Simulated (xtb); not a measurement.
Someone meant to run GFN2-xTB (xtb) on BeCl2, triplet, geometry from GFN2-xTB (such geometries of metal compounds can be far from the true shape) (a higher spin typed on purpose: for a closed-shell molecule this is an excited state).

xtb was given this input:
```
$ xtb mol.xyz --gfn 2 --chrg 0 --uhf 2 --alpb thhf --json

# file mol.xyz
3

Be     0.85852233    -0.70764012     0.71422992
Cl     0.82809637     0.31174954    -0.97443787
Cl    -1.03010162    -0.14524598     0.80638377
```

The log (banner, timings and long lists left out):

```
   ID    Z sym.   atoms
    1    4 Be     1
    2   17 Cl     2, 3

           -------------------------------------------------
          |                Calculation Setup                |
           -------------------------------------------------

########################################################################
[ERROR] Program stopped due to fatal error
-2- Could not setup defaults
-1- solv_model_loadInternalParam: solvent: 'thhf' is not parametrized
########################################################################
```

**Question.** Diagnose this run.

**Answer.** The solvent name is misspelt. The program stops before any SCF cycle: `-1- solv_model_loadInternalParam: solvent: 'thhf' is not parametrized`. Mend: a solvent from the ALPB list, or none as in the mended run.
```diff
-$ xtb mol.xyz --gfn 2 --chrg 0 --uhf 2 --alpb thhf --json
+$ xtb mol.xyz --gfn 2 --chrg 0 --uhf 2 --json
```
The mended run converges to -9.72994 Eh.
